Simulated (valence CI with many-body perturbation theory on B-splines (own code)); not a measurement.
Bh LXXXVI: calculated level list

Method: relativistic CI+MBPT: four valence electrons over a frozen Dirac-Fock core [Ar], a basis of 7 s, 7 p, 8 d, 6 f, 4 g, 1 h functions for each j, with the one-electron correlation potential Σ1 (screened to all orders), the two-electron term Σ2, the three-electron term Σ3, Breit, model QED; selected single and double excitations, second order for the rest, scaled by the run's own slope (own B-spline code, finite nucleus).

The last digits are not significant, and no measured levels were compared; by estimate large intervals hold to a few tenths of a per cent, small ones and those within an open d or f shell to about a per cent. Excitations out of the core, of the other parity, are not computed and may begin above about 400 eV (a cautious bound); beyond it only levels of the ground parity were kept, without lifetimes. Only levels of the ground parity were solved; by the run's estimate the other parity begins above the list, which can be wrong where configurations are misplaced.

Levels 1 to 5 of 5, with energies above the lowest level, (3d3/2^4) J=0. "Leading %" is the weight of the configuration and term that name the level; weights of strongly mixed levels are sums over their largest components and can fall short. In the jj column 3d3/2^4 stands for four electrons in 3d with j = 3/2. Lifetimes count E1, E2, E3, M1 and M2 decay at the calculated energies, and are blank where another channel may lead or the interval is too uncertain; long ones can be off by a factor of two.

```
No.  Configuration  Term  J  E (× 10³ cm⁻¹)  Leading %      g  Lifetime             Leading jj
  1            3d⁴    ³P  0            0.00         62                         3d3/2^4 (100 %)
  2            3d⁴    ⁵D  1          3183.5         51  1.476   1.42 ns  3d3/2^3 3d5/2 (100 %)
  3            3d⁴    ¹G  4          3305.6         28  1.027            3d3/2^3 3d5/2 (100 %)
  4            3d⁴    ¹D  2          3387.0         23  1.143            3d3/2^3 3d5/2 (100 %)
  5            3d⁴    ³F  3          3422.0         33  1.063            3d3/2^3 3d5/2 (100 %)
```

The ionisation energy to 3d³ ²D3/2 of the next ion comes out as 12613 eV (NIST: 12610 ± 220 eV (theoretical)). All 5 levels together are meant to be complete up to 3226.9 × 10³ cm⁻¹.

Cost: the calculation behind this took 18 s (wall time) on one thread of Intel Xeon at 2.3 GHz. The host was shared with other jobs, which can slow a run.
